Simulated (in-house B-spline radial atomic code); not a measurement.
Successive ionisation energies of radon; each step leads to the configuration of the next row (after the last: [Kr] 4d10 4f10). NIST's values go from ground level to ground level; the uncertainty of those that are theory runs from under 0.1 % in few-electron ions to several per cent in heavy many-electron ones. Computed with a B-spline radial code for spherical atoms: non-relativistic Hartree-Fock, average of the configuration, point nuclei.

This level leaves out relativity, spin-orbit splitting included, which matters for heavy ions.

```tsv
ion	configuration	ionisation energy (eV)	tabulated value (eV)	tabulated kind	computed minus tabulated (eV)	highest orbital	largest mean radius (bohr)
Rn17+	[Xe] 4f14 5d1	365.7	367	tabulated theory	-1.3	5d	0.90875
Rn18+	[Xe] 4f14	470.1	488	tabulated theory	-17.9	5p	0.83396
Rn19+	[Kr] 4d10 4f14 5s2 5p5	497.1	520	tabulated theory	-22.9	5p	0.82627
Rn20+	[Kr] 4d10 4f14 5s2 5p4	524.6	550	tabulated theory	-25.4	5p	0.81923
Rn21+	[Kr] 4d10 4f14 5s2 5p3	552.3	580	tabulated theory	-27.7	5p	0.81238
Rn22+	[Kr] 4d10 4f14 5s2 5p2	580.4	640	tabulated theory	-59.6	5p	0.80571
Rn23+	[Kr] 4d10 4f14 5s2 5p1	608.8	680	tabulated theory	-71.2	5p	0.7992
Rn24+	[Kr] 4d10 4f14 5s2	679.1	760	tabulated theory	-80.9	5s	0.77291
Rn25+	[Kr] 4d10 4f14 5s1	710.3	800	tabulated theory	-89.7	5s	0.76683
Rn26+	[Kr] 4d10 4f14	916.8	850	tabulated theory	66.8	4f	0.3954
Rn27+	[Kr] 4d10 4f13	972.2	920	tabulated theory	52.2	4f	0.39339
Rn28+	[Kr] 4d10 4f12	1028.7	980	tabulated theory	48.7	4f	0.39139
Rn29+	[Kr] 4d10 4f11	1086.4	1050	tabulated theory	36.4	4f	0.3896
```

Cost: 14 timed runs behind this took 0.06 to 0.13 s of wall time each (median 0.09 s), on one thread (processor not recorded).
